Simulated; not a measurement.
CH₁₀AlBSi₂ at its PBE0-D4/def2-TZVP geometry, where that method's forces vanish. Total charge 0; spin multiplicity 1. The bonds changed during the relaxation, so this is another structure than the one it started from.

| atom | x (Å) | y (Å) | z (Å) |
| --- | --- | --- | --- |
| B1 | -1.2597 | -1.0107 | -0.9528 |
| Si2 | -0.0983 | -0.4871 | 0.4085 |
| C3 | 1.3016 | -1.5786 | 1.0087 |
| Al4 | -0.3361 | 0.5837 | -2.0902 |
| Si5 | -0.1533 | 1.6192 | 1.4185 |
| H6 | -2.0325 | -0.1486 | -1.4118 |
| H7 | -1.2369 | -2.0556 | -1.5287 |
| H8 | 1.1440 | -1.8408 | 2.0585 |
| H9 | 1.3401 | -2.5000 | 0.4253 |
| H10 | 2.2668 | -1.0724 | 0.9375 |
| H11 | -0.0269 | 0.1728 | -3.5897 |
| H12 | -0.4210 | 2.1154 | -1.6757 |
| H13 | 1.0510 | 2.4225 | 1.0735 |
| H14 | -1.3787 | 2.3553 | 1.0217 |
| H15 | -0.1600 | 1.4248 | 2.8970 |

Task: For each bond, give half the difference of the two atoms' forces along it (eV/Å; positive pushes the atoms apart) under PBE-D4, r2SCAN-D4, B3LYP-D4, ωB97M-V in def2-TZVPP. (Estimate.)

Result: the program gave:
```json
{"bond": "B1–Si2", "length (Å)": "1.864", "PBE-D4": "0.10", "r2SCAN-D4": "0.06", "B3LYP-D4": "0.02", "ωB97M-V": "-0.14"}
{"bond": "B1–Al4", "length (Å)": "2.165", "PBE-D4": "-0.02", "r2SCAN-D4": "-0.01", "B3LYP-D4": "0.14", "ωB97M-V": "0.10"}
{"bond": "B1–H6", "length (Å)": "1.245", "PBE-D4": "0.02", "r2SCAN-D4": "-0.03", "B3LYP-D4": "-0.09", "ωB97M-V": "-0.05"}
{"bond": "B1–H7", "length (Å)": "1.193", "PBE-D4": "0.03", "r2SCAN-D4": "-0.05", "B3LYP-D4": "-0.10", "ωB97M-V": "-0.05"}
{"bond": "Si2–C3", "length (Å)": "1.874", "PBE-D4": "0.01", "r2SCAN-D4": "0.03", "B3LYP-D4": "0.08", "ωB97M-V": "0.09"}
{"bond": "Si2–Al4", "length (Å)": "2.729", "PBE-D4": "0.01", "r2SCAN-D4": "0.00", "B3LYP-D4": "0.15", "ωB97M-V": "0.05"}
{"bond": "Si2–Si5", "length (Å)": "2.337", "PBE-D4": "-0.11", "r2SCAN-D4": "-0.03", "B3LYP-D4": "0.09", "ωB97M-V": "0.11"}
{"bond": "C3–H8", "length (Å)": "1.093", "PBE-D4": "0.11", "r2SCAN-D4": "-0.02", "B3LYP-D4": "-0.04", "ωB97M-V": "-0.05"}
{"bond": "C3–H10", "length (Å)": "1.092", "PBE-D4": "0.10", "r2SCAN-D4": "-0.01", "B3LYP-D4": "-0.05", "ωB97M-V": "-0.06"}
{"bond": "Al4–H11", "length (Å)": "1.585", "PBE-D4": "0.07", "r2SCAN-D4": "0.00", "B3LYP-D4": "-0.14", "ωB97M-V": "-0.17"}
{"bond": "Al4–H12", "length (Å)": "1.589", "PBE-D4": "0.06", "r2SCAN-D4": "-0.03", "B3LYP-D4": "-0.11", "ωB97M-V": "-0.11"}
{"bond": "Si5–H13", "length (Å)": "1.488", "PBE-D4": "0.08", "r2SCAN-D4": "-0.01", "B3LYP-D4": "-0.07", "ωB97M-V": "-0.11"}
{"bond": "Si5–H14", "length (Å)": "1.484", "PBE-D4": "0.09", "r2SCAN-D4": "-0.01", "B3LYP-D4": "-0.07", "ωB97M-V": "-0.11"}
{"bond": "Si5–H15", "length (Å)": "1.491", "PBE-D4": "0.10", "r2SCAN-D4": "-0.01", "B3LYP-D4": "-0.09", "ωB97M-V": "-0.11"}
```

B3LYP here is the variant with VWN-RPA as its local correlation; programs differ in this.

Wall-clock times of runs on this molecule (15 atoms): PBE-D4/def2-TZVPP single point, 3.6 s; PBE0-D4/def2-TZVPP single point, 4.8 s; r2SCAN-D4/def2-TZVPP single point, 7 s; B3LYP-D4/def2-TZVPP single point, 8 s; wB97M-V/def2-TZVPP single point, 18 s; PBE0-D4/def2-TZVP relaxation, 45 s. They ran on 4 threads of Arm Neoverse V2. The hosts were shared with other jobs. The program was a development build.
